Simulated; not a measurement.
Harmonic frequencies (cm⁻¹) at PBE0-D4/def2-TZVP from the program: 397, 1106, 1374.

Question: Which molecule is it?
A. `[S+]#[Ge-]`
B. `O=NBr`
C. `CC(Br)(Br)Br`
D. `[O]P=O`•

Answer: D.

Wall times of runs on species here: PBE0-D4/def2-TZVP vibrational analysis (4 runs), 5.5 to 96 s each. They ran on 2 to 4 threads of various AMD EPYC and Arm Neoverse processors, plus one NVIDIA H100 GPU for one of the runs. Shared hosts and GPUs; development build.
